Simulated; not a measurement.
Trial structure: MnO, multiplicity 2.

```xyz
2

Mn    -0.0272     0.0185    -0.9191
O      0.0272    -0.0185     0.9191
```
Charge 0, spin multiplicity 2.

### Question
Does this structure survive relaxation with r2SCAN/def2-TZVP, unrestricted, and what comes out?

### Answer
After 7 energy evaluations the energy has fallen by 86.7 kJ/mol and the intended bonds are there. The end point (C∞v): minimum.

Final geometry:
Bonds (Å): Mn1–O2 1.577.

At this level the state lies 190.1 kJ/mol above the end found at multiplicity 6. <S²> is 2.55 against 0.75 for a pure state, so the energy is that of a mixture of spin states. Bonds are judged by distance (1.2 times the sum of covalent radii, 1.32 for bridging hydrogen, 1.5 where pieces are held stiffly; atoms across a flat four-ring of two O, N, S or halogen bridges, and doubly bridged s-block atoms, are not joined).
